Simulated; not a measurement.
Consider the redistribution: `[AlH2][NH][SiH2]Cl` + `CO[SiH2][GeH3]` → `CO[SiH2]Cl` + `[AlH2][NH][SiH2][GeH3]`.

Isolated molecules relaxed with PBE0-D4/def2-TZVP; ΔE leaves out vibrations. CBS: MP2 limit from def2 TZ/QZ plus the TZ coupled-cluster correction, frozen cores. Functionals use def2-TZVPP. For Ge outer-core shells are correlated without core-valence functions, which leaves a few kJ/mol of doubt a bond. Scalar relativity is left out up to krypton. One conformer a species, not always the lowest.

| level | ΔE (kcal/mol) | difference from CCSD(T)/CBS |
| --- | --- | --- |
| PBE0-D4 | -0.6 | 0.1 |
| r2SCANh-D4 | -0.7 | 0.0 |
| r2SCAN0-D4 | -0.7 | 0.0 |
| CAM-B3LYP-D4 | -0.7 | 0.0 |
| ωB97M-V | -0.6 | 0.1 |
| PBE | -0.7 | 0.0 |
| BLYP | -0.7 | 0.0 |
| MP2/def2-SVP | -1.0 | -0.3 |
| MP2/def2-TZVPP | -0.8 | -0.1 |
| MP2/def2-QZVPP | -0.8 | -0.1 |
| CCSD(T)/CBS | -0.7 | 0 |

Largest T1 diagnostic among the species: 0.012.

Leaving LDA and LC-ωPBE aside and taking each functional with its dispersion term where it has one, the values, not all of them listed here, spread over 0.2 kcal/mol, from B2PLYP to ωB97X-V.

CCSD(T)/CBS has its own doubt, a few kJ/mol and more with outer-core shells, so smaller differences from it don't rank the levels.

Wall-clock times of runs on species here (9 to 12 atoms): LC-wPBE/def2-TZVPP single point (3 runs), 3 to 3.4 s each; PBE0-D4/def2-TZVP vibrational analysis (4 runs), 2 to 3.2 min each. They ran on 2 to 4 threads of Arm Neoverse V1 or Arm Neoverse V2 (where recorded). Some hosts were shared with other jobs. The program was a development build.
